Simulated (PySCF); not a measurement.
BH6P, neutral, multiplicity 1. Atoms are numbered in the order given.

```xyz
8

B      0.0000     0.0000     1.3790
H     -1.0142     0.5855     1.6651
H      0.0000    -1.1711     1.6651
H      1.0142     0.5855     1.6651
P      0.0000     0.0000    -0.5507
H     -1.0758    -0.6211    -1.2100
H      1.0758    -0.6211    -1.2100
H      0.0000     1.2422    -1.2100
```

The structure is a stationary point at B3LYP-D3(BJ)/def2-TZVP. The isomer is the one that the SMILES or the coordinates give; other isomers of the formula were not compared.

Method: PBE0/pcSseg-2 run with PySCF.

GIAO shieldings, no solvent; atoms alike by connectivity are averaged. δ = σ(ref) − σ: ¹¹B against BF3 (σ = 88.8 ppm); ¹H against TMS (σ = 31.54 ppm); ³¹P against PH3 (σ = 579.7 ppm), references at their B3LYP-D3(BJ)/def2-TZVP geometries, non-relativistic.

Computed chemical shifts:
```csv
nucleus,atoms,count,δ (ppm)
¹¹B,B1,1,-63.1
¹H,"H6, H7, H8",3,4.30
¹H,"H2, H3, H4",3,1.02
³¹P,P5,1,137.0
```
